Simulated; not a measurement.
`CN([SiH3])[SiH2]O` + `N[SiH2][SiH3]` → `O[SiH2]N[SiH2][SiH3]` + `CN[SiH3]`  (ligand exchange at the Si–N bond)

Computed with an electronic-structure code on PBE0-D4/def2-TZVP structures; ΔE is electronic, products minus reactants. CCSD(T)/CBS adds triple-zeta CCSD(T) − MP2 to the extrapolated MP2 energy (def2 sets, frozen cores). This one scheme is used for every species. DFT in def2-TZVPP. Each species was taken in one conformer, which may not be the lowest.

`CN([SiH3])[SiH2]O`:

```xyz
14

C    -0.790   -1.252   -0.515
N     0.155   -0.208   -0.125
Si    1.431   -0.698    0.936
Si   -0.162    1.423   -0.563
O    -1.152    2.264    0.451
H    -1.406   -0.919   -1.355
H    -1.461   -1.535    0.304
H    -0.263   -2.155   -0.841
H     2.224   -1.787    0.301
H     2.292    0.478    1.209
H     0.899   -1.235    2.221
H     1.113    2.169   -0.532
H    -0.789    1.372   -1.913
H    -2.091    2.081    0.422
```

`N[SiH2][SiH3]`:

Z-matrix (Å, degrees):
```
Si
Si 1 2.341
N 1 1.724 2 108.6
H 1 1.497 2 108.1 3 -126.1
H 1 1.488 2 110.7 3 117.7
H 2 1.489 1 110.3 3 173.7
H 2 1.491 1 110.1 3 54.6
H 2 1.488 1 111.4 3 -65.4
H 3 1.008 1 119.6 2 167.4
H 3 1.007 1 119.6 2 -50.6
```

`O[SiH2]N[SiH2][SiH3]`:

Z-matrix (Å, degrees):
```
Si
N 1 1.717
O 1 1.644 2 114.8
H 1 1.479 2 110.5 3 -116.5
H 1 1.487 2 105.2 3 122.1
Si 2 1.733 1 129.1 3 -104.1
H 2 1.012 1 115.6 3 72.2
H 3 0.958 1 117.7 2 61.8
Si 6 2.343 2 111.3 1 3.9
H 6 1.492 2 110.4 1 123.9
H 6 1.492 2 111.6 1 -118.2
H 9 1.486 6 112.8 2 -70.0
H 9 1.490 6 107.4 2 170.5
H 9 1.489 6 111.0 2 52.4
```

`CN[SiH3]`:

Z-matrix (Å, degrees):
```
C
N 1 1.447
H 1 1.093 2 109.5
H 1 1.094 2 110.9 3 -117.8
H 1 1.098 2 113.8 3 120.2
Si 2 1.716 1 123.0 3 -36.9
H 2 1.007 1 113.6 3 170.5
H 6 1.486 2 107.4 1 175.3
H 6 1.488 2 108.6 1 55.3
H 6 1.496 2 115.3 1 -64.3
```

```csv
level,ΔE (kJ/mol)
ωB97M-V,-5.4
SCS-MP2/def2-QZVPP,-4.0
```

What does CCSD(T)/CBS give? (Best estimate.)

Computed: -4.5 kJ/mol. The listed levels differ from it by -0.9, 0.5 kJ/mol.

Largest T1 diagnostic among the species: 0.012.

In def2-TZVPP, CCSD(T) changes the Hartree–Fock value by +4.4 kJ/mol (the triples alone add +0.8 kJ/mol) and MP2 changes it by +5.5 kJ/mol.

CCSD(T)/CBS has its own doubt, a few kJ/mol and more with outer-core shells, so smaller differences from it don't rank the levels.

Wall-clock times of runs on species here (10 to 14 atoms): PBE0-D4/def2-TZVPP single point (4 runs), 3.7 to 10 s each on 2 threads, plus one NVIDIA H100 GPU for 2 of the runs; B97M-V/def2-TZVPP single point (2 runs), 11 to 15 s each on 2 threads; CCSD(T)/def2-QZVPP single point, 20 s on one NVIDIA H100 GPU, with 2 threads; PBE0-D4/def2-TZVP vibrational analysis, 2.8 min on 2 threads. The processor was AMD EPYC 7R13 (where recorded). Some hosts and some GPUs were shared, and the program was a development build.
